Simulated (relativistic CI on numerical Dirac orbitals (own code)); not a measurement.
# Forbidden lines of Ra39+

These numbers are calculated, not measured: Dirac-Coulomb-Breit CI, orbitals from a KLI potential per configuration, model QED, unscaled Slater integrals (own radial code, finite nucleus).

Configurations in the expansion (outside the closed core [Ar] 3d10): 4s2 4p6 4d10 4f3, 4s2 4p6 4d9 4f4, 4s2 4p6 4d10 4f2 5s, 4s2 4p5 4d10 4f4, 4s2 4p6 4d10 4f2 5p, 4s2 4p6 4d10 4f 5s2, 4s 4p6 4d10 4f4, 4s2 4p6 4d10 4f 5s 5p, 4s2 4p4 4d10 4f5, 4s2 4p6 4d10 4f2 5d, 4s2 4p6 4d9 4f3 5s, 4s2 4p6 4d10 4f 5p2, 4s2 4p6 4d10 4f 5s 5d, 4s2 4p6 4d9 4f2 5s2, 4s2 4p6 4d10 4f2 5f, 4s2 4p6 4d9 4f3 5p, 4s2 4p6 4d10 4f 5p 5d, 4s2 4p6 4d10 4f2 5g, 4p6 4d10 4f5, 4s2 4p6 4d10 4f2 6s, 4s2 4p6 4d10 4f 5d2, 4s2 4p6 4d10 4f2 6p, 4s2 4p5 4d10 4f2 5s2, 4s2 4p5 4d10 4f3 5s, 4s2 4p6 4d10 4f2 6d, 4s2 4p6 4d10 4f2 6g, 4s2 4p6 4d10 4f2 7s, 4s 4p6 4d10 4f2 5s2, 4p6 4d10 4f4 5s. Levels of other configurations are missing.

```tsv
λ vac (Å)	Lower	Upper	Type	A (s⁻¹)	E lower (cm⁻¹)	E upper (cm⁻¹)
588.88	4s2 4p6 4d10 4f3 4I°_11/2 [3]	4s2 4p6 4d10 4f3 2H°_9/2 [24]	M1	1.08e+03	74971.3	244786.3
658.62	4s2 4p6 4d10 4f3 2G°_7/2 [9]	4s2 4p6 4d10 4f3 2F°_5/2 [31]	M1	3.06e+03	128247.3	280079.2
706.08	4s2 4p6 4d10 4f3 4F°_5/2 [7]	4s2 4p6 4d10 4f3 2D°_3/2 [30]	M1	4.35e+03	125689.8	267317.3
706.79	4s2 4p6 4d10 4f3 4I°_13/2 [6]	4s2 4p6 4d10 4f3 2I°_13/2 [28]	M1	2.51e+03	117322.1	258805.8
717.29	4s2 4p6 4d10 4f3 4I°_11/2 [3]	4s2 4p6 4d10 4f3 2H°_11/2 [21]	M1	2.59e+03	74971.3	214385.0
759.61	4s2 4p6 4d10 4f3 4I°_13/2 [6]	4s2 4p6 4d10 4f3 4G°_11/2 [25]	M1	9.31e+02	117322.1	248968.6
766.42	4s2 4p6 4d10 4f3 4I°_11/2 [3]	4s2 4p6 4d10 4f3 4G°_9/2 [18]	M1	2.67e+03	74971.3	205447.6
771.02	4s2 4p6 4d10 4f3 4G°_7/2 [11]	4s2 4p6 4d10 4f3 2F°_5/2 [31]	M1	6.61e+03	150381.1	280079.2
779.74	4s2 4p6 4d10 4f3 4I°_9/2 [1]	4s2 4p6 4d10 4f3 2G°_7/2 [9]	M1	2.09e+03	0.0	128247.3
830.72	4s2 4p6 4d10 4f3 2K°_15/2 [10]	4s2 4p6 4d10 4f3 2L°_17/2 [29]	M1	5.65e+03	144762.1	265139.7
845.88	4s2 4p6 4d10 4f3 4F°_3/2 [2]	4s2 4p6 4d10 4f3 4D°_5/2 [15]	M1	4.51e+03	55599.3	173819.6
865.82	4s2 4p6 4d10 4f3 4F°_3/2 [2]	4s2 4p6 4d10 4f3 4D°_1/2 [13]	M1	7.38e+03	55599.3	171096.7
876.86	4s2 4p6 4d10 4f3 2K°_15/2 [10]	4s2 4p6 4d10 4f3 2I°_13/2 [28]	M1	1.40e+03	144762.1	258805.8
915.82	4s2 4p6 4d10 4f3 4S°_3/2 [8]	4s2 4p6 4d10 4f3 2D°_5/2 [23]	M1	3.95e+03	127582.1	236773.4
921.44	4s2 4p6 4d10 4f3 2G°_7/2 [9]	4s2 4p6 4d10 4f3 2D°_5/2 [23]	M1	4.68e+03	128247.3	236773.4
927.34	4s2 4p6 4d10 4f3 2G°_9/2 [5]	4s2 4p6 4d10 4f3 2H°_11/2 [21]	M1	6.89e+03	106549.6	214385.0
927.52	4s2 4p6 4d10 4f3 4D°_3/2 [14]	4s2 4p6 4d10 4f3 2F°_5/2 [31]	M1	5.86e+03	172264.3	280079.2
938.53	4s2 4p6 4d10 4f3 4I°_9/2 [1]	4s2 4p6 4d10 4f3 2G°_9/2 [5]	M1	9.98e+03	0.0	106549.6
941.09	4s2 4p6 4d10 4f3 4D°_5/2 [15]	4s2 4p6 4d10 4f3 2F°_5/2 [31]	M1	1.17e+04	173819.6	280079.2
946.91	4s2 4p6 4d10 4f3 4I°_11/2 [3]	4s2 4p6 4d10 4f3 2K°_13/2 [17]	M1	2.09e+04	74971.3	180578.3
1011.1	4s2 4p6 4d10 4f3 2G°_9/2 [5]	4s2 4p6 4d10 4f3 4G°_9/2 [18]	M1	1.18e+04	106549.6	205447.6
1030.3	4s2 4p6 4d10 4f3 4I°_13/2 [6]	4s2 4p6 4d10 4f3 2H°_11/2 [21]	M1	1.34e+03	117322.1	214385.0
1039.3	4s2 4p6 4d10 4f3 4D°_1/2 [13]	4s2 4p6 4d10 4f3 2D°_3/2 [30]	M1	1.03e+04	171096.7	267317.3
1052.0	4s2 4p6 4d10 4f3 4D°_3/2 [14]	4s2 4p6 4d10 4f3 2D°_3/2 [30]	M1	6.25e+03	172264.3	267317.3
1053.9	4s2 4p6 4d10 4f3 4S°_3/2 [8]	4s2 4p6 4d10 4f3 2D°_3/2 [22]	M1	1.45e+04	127582.1	222471.9
1059.3	4s2 4p6 4d10 4f3 4G°_7/2 [11]	4s2 4p6 4d10 4f3 2H°_9/2 [24]	M1	1.02e+04	150381.1	244786.3
1087.4	4s2 4p6 4d10 4f3 4I°_13/2 [6]	4s2 4p6 4d10 4f3 2L°_15/2 [19]	M1	6.81e+03	117322.1	209282.9
1134.3	4s2 4p6 4d10 4f3 2H°_11/2 [12]	4s2 4p6 4d10 4f3 2I°_13/2 [28]	M1	2.45e+03	170649.5	258805.8
1163.3	4s2 4p6 4d10 4f3 4G°_5/2 [4]	4s2 4p6 4d10 4f3 4D°_5/2 [15]	M1	4.46e+03	87859.4	173819.6
1180.3	4s2 4p6 4d10 4f3 4F°_5/2 [7]	4s2 4p6 4d10 4f3 4F°_7/2 [20]	M1	1.23e+04	125689.8	210413.4
1184.8	4s2 4p6 4d10 4f3 4G°_5/2 [4]	4s2 4p6 4d10 4f3 4D°_3/2 [14]	M1	2.89e+03	87859.4	172264.3
1217.0	4s2 4p6 4d10 4f3 2G°_7/2 [9]	4s2 4p6 4d10 4f3 4F°_7/2 [20]	M1	4.33e+03	128247.3	210413.4
1276.8	4s2 4p6 4d10 4f3 2H°_11/2 [12]	4s2 4p6 4d10 4f3 4G°_11/2 [25]	M1	6.23e+03	170649.5	248968.6
1295.3	4s2 4p6 4d10 4f3 2G°_7/2 [9]	4s2 4p6 4d10 4f3 4G°_9/2 [18]	M1	4.28e+03	128247.3	205447.6
1307.6	4s2 4p6 4d10 4f3 4D°_5/2 [15]	4s2 4p6 4d10 4f3 4D°_7/2 [26]	M1	4.98e+03	173819.6	250297.9
1333.8	4s2 4p6 4d10 4f3 4I°_9/2 [1]	4s2 4p6 4d10 4f3 4I°_11/2 [3]	M1	1.36e+04	0.0	74971.3
1369.7	4s2 4p6 4d10 4f3 2G°_9/2 [5]	4s2 4p6 4d10 4f3 4F°_9/2 [16]	M1	2.04e+03	106549.6	179559.7
1389.2	4s2 4p6 4d10 4f3 4F°_3/2 [2]	4s2 4p6 4d10 4f3 4S°_3/2 [8]	M1	5.79e+03	55599.3	127582.1
1426.7	4s2 4p6 4d10 4f3 4F°_3/2 [2]	4s2 4p6 4d10 4f3 4F°_5/2 [7]	M1	6.13e+03	55599.3	125689.8
1533.1	4s2 4p6 4d10 4f3 4F°_9/2 [16]	4s2 4p6 4d10 4f3 2H°_9/2 [24]	M1	3.54e+03	179559.7	244786.3
1549.9	4s2 4p6 4d10 4f3 2K°_15/2 [10]	4s2 4p6 4d10 4f3 2L°_15/2 [19]	M1	4.32e+03	144762.1	209282.9
1560.1	4s2 4p6 4d10 4f3 2G°_9/2 [5]	4s2 4p6 4d10 4f3 2H°_11/2 [12]	M1	9.22e+02	106549.6	170649.5
1580.9	4s2 4p6 4d10 4f3 4I°_13/2 [6]	4s2 4p6 4d10 4f3 2K°_13/2 [17]	M1	2.03e+03	117322.1	180578.3
1599.4	4s2 4p6 4d10 4f3 4G°_5/2 [4]	4s2 4p6 4d10 4f3 4G°_7/2 [11]	M1	7.34e+03	87859.4	150381.1
2361.2	4s2 4p6 4d10 4f3 4I°_11/2 [3]	4s2 4p6 4d10 4f3 4I°_13/2 [6]	M1	1.98e+03	74971.3	117322.1
```

Terms are leading LS components. Brackets give the number of a level in order of energy, since labels repeat. The list gives strong lines, with weight on those to low levels, among the lowest 400 of 9933 levels, so that lines to higher ones, which can be the strongest, are missing. Levels whose partners in the same complex of configurations lie outside the list can be far off, and so can their lines. Rates are taken at the computed energies, electric ones in the length gauge.

At this charge energies of transitions that change n are usually good to better than 1 %, and those within a shell (Δn = 0) to a few per cent. Terms inside the open d or f shell come out 10 to 20 % too wide with unscaled integrals.

LS names give the leading component of a level, which can be under half, so a name can repeat, a term be missing and a line seem to break the LS rules.

Timing: the calculation behind this took 23 s of wall time on one thread (processor not recorded).
